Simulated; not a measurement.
Values are calculated unless marked as measured or tabulated.
Cm+, 95 electrons, occupied as [Rn] 5f5 7s2 7p2 (not the ground configuration).

Level of theory: scalar-relativistic Kohn-Sham, r2SCAN, spin-polarised, spherical densities, finite nucleus; open shells are filled with parallel spins first (spin-orbit coupling, left out, can overturn this in heavy ions); meta-GGA in the generalised Kohn-Sham scheme; Fermi nuclear charge, rms radius 5.8153 fm (a radial shooting solver on a logarithmic mesh with Libxc functionals).

Energy parts (eV):
part                       energy
total                  -849045.94
kinetic                1016094.23
electron-nucleus      -2162696.71
Hartree                 311406.64
exchange-correlation    -13850.11

Orbitals (lengths in bohr, moments of r in powers of bohr; <r^-3> diverges for s and p1/2; r(max) is where P^2 peaks):
| orbital | occ. | eigenvalue (eV) | r(max) | <r^-3> | <r> | <r^4> |
|---|---|---|---|---|---|---|
| 1s up | 1 | -128868.6 | 0.007508 | - | 0.01280 | 1.559e-07 |
| 1s down | 1 | -128868.5 | 0.007508 | - | 0.01280 | 1.559e-07 |
| 2s up | 1 | -24559.06 | 0.04517 | - | 0.05370 | 0.00002087 |
| 2s down | 1 | -24559.06 | 0.04517 | - | 0.05370 | 0.00002087 |
| 2p up | 3 | -20098.64 | 0.03909 | 57070 | 0.05065 | 0.00001987 |
| 2p down | 3 | -20098.63 | 0.03909 | 57070 | 0.05065 | 0.00001987 |
| 3s up | 1 | -6324.932 | 0.1282 | - | 0.1386 | 0.0007330 |
| 3s down | 1 | -6323.951 | 0.1282 | - | 0.1386 | 0.0007328 |
| 3p up | 3 | -5095.235 | 0.1320 | 14110 | 0.1438 | 0.0009046 |
| 3p down | 3 | -5094.200 | 0.1320 | 14110 | 0.1438 | 0.0009044 |
| 3d up | 5 | -4092.615 | 0.1083 | 1501 | 0.1312 | 0.0007043 |
| 3d down | 5 | -4091.825 | 0.1082 | 1501 | 0.1312 | 0.0007040 |
| 4s up | 1 | -1682.841 | 0.2848 | - | 0.2987 | 0.01445 |
| 4s down | 1 | -1682.375 | 0.2849 | - | 0.2988 | 0.01446 |
| 4p up | 3 | -1280.416 | 0.3062 | 3798 | 0.3233 | 0.02047 |
| 4p down | 3 | -1280.117 | 0.3062 | 3794 | 0.3234 | 0.02047 |
| 4d up | 5 | -897.0386 | 0.3089 | 372.0 | 0.3349 | 0.02547 |
| 4d down | 5 | -896.6587 | 0.3090 | 371.7 | 0.3349 | 0.02544 |
| 4f up | 7 | -500.5417 | 0.2667 | 84.48 | 0.3275 | 0.02747 |
| 4f down | 7 | -499.7209 | 0.2669 | 84.43 | 0.3275 | 0.02736 |
| 5s up | 1 | -405.7274 | 0.5870 | - | 0.6155 | 0.2498 |
| 5s down | 1 | -402.8989 | 0.5855 | - | 0.6134 | 0.2464 |
| 5p up | 3 | -279.3299 | 0.6530 | 930.8 | 0.6928 | 0.4109 |
| 5p down | 3 | -275.4511 | 0.6509 | 943.6 | 0.6902 | 0.4057 |
| 5d up | 5 | -150.4416 | 0.7302 | 76.95 | 0.8007 | 0.7873 |
| 5d down | 5 | -145.7681 | 0.7278 | 78.02 | 0.7985 | 0.7857 |
| 5f up | 5 | -31.1393 | 0.8970 | 9.911 | 1.110 | 3.888 |
| 5f down | 0 | -26.5622 | 0.8966 | 9.699 | 1.134 | 4.484 |
| 6s up | 1 | -79.9519 | 1.218 | - | 1.306 | 5.082 |
| 6s down | 1 | -76.3660 | 1.225 | - | 1.325 | 5.433 |
| 6p up | 3 | -46.5952 | 1.433 | 177.2 | 1.573 | 11.19 |
| 6p down | 3 | -44.2593 | 1.449 | 165.8 | 1.602 | 12.06 |
| 7s up | 1 | -15.3905 | 2.837 | - | 3.158 | 175.7 |
| 7s down | 1 | -13.7414 | 2.846 | - | 3.115 | 166.3 |
| 7p up | 2 | -9.1699 | 3.581 | 23.53 | 3.938 | 420.9 |
| 7p down | 0 | -7.0492 | 3.501 | 26.21 | 3.856 | 389.4 |

The highest occupied level is 7p up at -9.170 eV. The configuration is held as typed, so some empty levels lie below it. Spin moment in Bohr magnetons: 7. The electron density at the nucleus is 9.648e+06 e/bohr^3 (large components only).

Timing: the calculation behind this took 0.4 s of wall time on one thread (processor not recorded).
